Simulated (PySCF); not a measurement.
Computed structure and properties of [Pb(CCH)2]2+

System: [Pb(CCH)2]2+ (singlet); start: template (D∞h). Method: PySCF 2.14.0, RKS BP86, Pb def2-SVP with ECP60, C def2-SVP, H def2-SVP; non-relativistic Hamiltonian with scalar-relativistic core potentials where named; density fitting; no spin-orbit coupling.

Input of the relaxation:

```python
mol = gto.M(atom='''
Pb     0.00000     0.00000     0.00000
C      0.00000     0.00000     2.13900
C      0.00000     0.00000     3.35900
H      0.00000     0.00000     4.42900
C      0.00000     0.00000    -2.13900
C      0.00000     0.00000    -3.35900
H      0.00000     0.00000    -4.42900''',
    basis={'Pb': 'def2-SVP', 'C': 'def2-SVP', 'H': 'def2-SVP'},
    ecp={'Pb': 'def2-SVP'},
    charge=2, spin=0)
mf = dft.RKS(mol, xc='B88,P86')
mf.grids.atom_grid = (50, 194)
mf = mf.density_fit()  # fitting sets: Pb def2-universal-JKFIT, C def2-universal-JKFIT, H def2-universal-JKFIT
mf.conv_tol = 1e-08; mf.max_cycle = 55
mf.kernel(dm0)  # dm0: converged density of the start geometry
# quasi-Newton relaxation in Cartesian coordinates to a largest gradient under 0.00045 Eh/bohr, steps kept in the point group
```

Run from Python with OMP_NUM_THREADS=2; the lines above give its settings. Where DIIS fails, smearing, a level shift and second-order steps follow.
It took 15 s on 2 threads of Arm Neoverse V1, on a shared host, from the converged density of the start.

Course of the relaxation:

```json
{"step": "0", "energy above end (eV)": "0.3791", "largest force component within the symmetry (eV/Å)": "3.404"}
{"step": "1", "energy above end (eV)": "0.0858", "largest force component within the symmetry (eV/Å)": "1.567"}
{"step": "2", "energy above end (eV)": "0.0083", "largest force component within the symmetry (eV/Å)": "0.559"}
{"step": "3", "energy above end (eV)": "0.0001", "largest force component within the symmetry (eV/Å)": "0.056"}
{"step": "4", "energy above end (eV)": "0.0000", "largest force component within the symmetry (eV/Å)": "0.015"}
{"step": "5", "energy above end (eV)": "0.0000", "largest force component within the symmetry (eV/Å)": "0.003"}
```

Relaxed geometry (D∞h):

```xyz
7

Pb    0.0000    0.0000    0.0000
C     0.0000    0.0000    1.9975
C     0.0000    0.0000    3.2338
H     0.0000    0.0000    4.3343
C     0.0000    0.0000   -1.9975
C     0.0000    0.0000   -3.2338
H     0.0000    0.0000   -4.3343
```

```csv
contact,Å
Pb1–C2 (CCH),1.998
Pb1–C5 (CCH),1.998
```

On the finer grid (75, 302):

The HOMO is -18.04 eV. The LUMO is -14.78 eV. The dipole about the centre of mass is 0.00 D, the set of Mulliken populations of Pb1 outside the core potential is s 3.61, p 7.22, d 10.06 and the D3(BJ) dispersion energy (not in the energies) is -0.297 eV.

```
atom  Mulliken (e)  Löwdin (e)  spin (e)
 Pb1          1.10        1.45      0.00
  C2          0.13       -0.20      0.00
  C3          0.12        0.35      0.00
  H4          0.20        0.13      0.00
  C5          0.13       -0.20      0.00
  C6          0.12        0.35      0.00
  H7          0.20        0.13      0.00
```

On the grid (50, 194), as all that follows. Harmonic modes: a minimum; lowest 68 cm⁻¹ (negative: unstable), highest 3238 cm⁻¹, zero-point energy 0.957 eV.

Taking off one CCH (charge -1, singlet; the rest: singlet) in vacuum, both parts rigid, costs 27.55 eV; the small basis without counterpoise inflates it. Most of it is the attraction of opposite charges; other ways to part are cheaper, and one spin state was tried for the rest.

Rigid scan of CCH along the line from its metal:

```tsv
distance to C2 (Å)	energy (eV)
1.70	1.648
1.80	0.619
1.90	0.131
2.00	0.000
2.10	0.096
2.20	0.332
2.40	0.997
```

One start shape was tried, so this needn't be the lowest isomer.
